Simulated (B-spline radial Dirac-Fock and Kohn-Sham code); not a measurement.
Kohn-Sham estimates against Dirac-Fock for the levels of Rf⁶⁸⁺

System: Rf⁶⁸⁺, configuration [Ar] 3d10 4s2 4p6 (predicted ground configuration).

The density-functional columns are spherical, spin-unpolarised Dirac-Kohn-Sham results without Breit or QED terms: −ε is minus the orbital energy of the initial state and ΔSCF the difference of two total energies. The reference in the last column comes from Dirac-Fock (average of configuration) total-energy differences with a finite nucleus, the Breit interaction including its frequency dependence, and self-energy and vacuum-polarisation corrections. All numbers are from a radial B-spline solver, in eV; a selection of levels is shown. The Kohn-Sham columns are given as differences from the reference. For the 1s level of heavy atoms much of the gap between ΔSCF and the reference is the Breit and QED part, -1149.5 eV here; for other levels the error of the functional can be larger.

```csv
level,LDA −ε − DF,LDA ΔSCF − DF,Dirac-Fock
K,+161.0,+1165.1,161231.0
L1,-215.5,+16.8,35380.8
L2,-112.1,+185.8,34387.9
L3,-192.9,+28.3,27270.3
M1,-155.4,-61.8,12403.6
M2,-120.9,-20.3,11963.4
M3,-123.4,-37.5,10195.6
M4,-88.0,+12.0,9546.3
M5,-93.2,+2.5,9217.0
N1,-56.7,-8.4,5943.2
N2,-27.5,+22.0,5729.9
N3,-35.2,+8.9,5124.8
```

For the outermost level NIST gives 5130 ± 50 eV (theoretical); the differences from it are LDA −ε -40.41, LDA ΔSCF +3.67, Dirac-Fock -5.21 eV.

Values without a named source are computed, but for edge energies of neutral atoms, which are taken from tables.
